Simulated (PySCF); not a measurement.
Species: CH₅B₃BrF.
Atom-mapped SMILES: `[BH2:1][BH:2][CH2:3][B:4]([F:5])[Br:6]` (hydrogens: H7, H8 on B1; H9 on B2; H10, H11 on C3)

Torsions of this conformer, `[BH2:1][BH:2][CH2:3][B:4]([F:5])[Br:6]`: B1–B2–C3–B4 -97°, B2–C3–B4–F5 -86°.

The closed-shell ground state was solved at several levels (PySCF, density fitting, gas phase). The structure is a single GFN2-xTB conformer in the gas phase; no vibrational or solvent corrections. The calculation is non-relativistic and has no spin–orbit coupling, an omission that weighs most on bromine.

| level | basis functions | HOMO (eV) | LUMO (eV) | gap (eV) | dipole (D) |
| --- | --- | --- | --- | --- | --- |
| B3LYP/pcJ-1 (pcSseg-1 on Br) | 226 | -8.32 | -2.13 | 6.19 | 1.41 |
| PBE0/pcSseg-1 | 151 | -8.57 | -1.95 | 6.62 | 1.45 |

**Question.** Estimate the row for CAM-B3LYP/def2-SVPD, a basis of 184 functions; the other rows only guide the guess.

**Answer.** HOMO -9.96 eV, LUMO -0.86 eV, gap 9.10 eV, dipole 1.53 D.

**Question.** Over all these levels, which gives the widest orbital gap and which the narrowest?

**Answer.** CAM-B3LYP/def2-SVPD (range-separated hybrid) has the widest, 9.10 eV, and B3LYP/pcJ-1 (pcSseg-1 on Br) (global hybrid, 20 % exact exchange) the narrowest, 6.19 eV. Functional and basis both differ between the two, so the spread mixes both effects.

**Question.** How far do the dipole and the HOMO energy spread over the levels?

**Answer.** The dipole runs from 1.41 to 1.53 D (mean 1.46 D) and the HOMO from -9.96 to -8.32 eV.

Time and hardware: 3 timed runs behind this (inputs of 11 atoms) took 18 to 67 s of wall time each, on one thread of Arm Neoverse N1 or Arm Neoverse V1. Among them: PBE0/pcSseg-1 NMR shielding, 18 s; TDDFT CAM-B3LYP/def2-SVPD, 53 s. Each time covers all that its run computed. The hosts were shared with other jobs, which can slow a run.
